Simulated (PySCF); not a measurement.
C4H5 (SMILES [C-]1=CCC1), charge -1, singlet, geometry from GFN2-xTB.

PySCF was given this input:
```python
from pyscf import gto, scf, cc

mol = gto.M(
    atom='''
C    -0.02533349   -0.75783853    0.94342053
C    -0.00802865    0.60486190    0.84022569
C     0.00230685   -0.80474510   -0.64553953
C     0.01991368    0.73726238   -0.65092230
H    -0.01158461    1.42895093    1.56860418
H    -0.88380700   -1.24413323   -1.13304446
H     0.89493994   -1.26433309   -1.10150643
H     0.92355016    1.19102984   -1.11280146
H    -0.85624889    1.21124164   -1.14435815
''',
    basis='3-21g',
    charge=-1,
    verbose=4,
)

mf = scf.RHF(mol)
mf.kernel()

mycc = cc.CCSD(mf, frozen=4)
mycc.kernel()
et = mycc.ccsd_t()
print('E(CCSD(T)) = %.10f' % (mycc.e_tot + et))
```

Task: What does this run give for the number of basis functions, SCF-reference HOMO-LUMO gap, SCF-reference HOMO energy, total energy, T1 diagnostic, nuclear repulsion energy?

Result: 
* **number of basis functions**: 46
* **SCF-reference HOMO-LUMO gap**: 13.73 eV (an artefact of the basis: 3-21G lacks the diffuse functions that an anion needs, so the LUMO lies far too high)
* **SCF-reference HOMO energy**: -1.41 eV
* **total energy**: -153.7379 Eh
* **T1 diagnostic**: 0.012
* **nuclear repulsion energy**: 104.7868 Eh
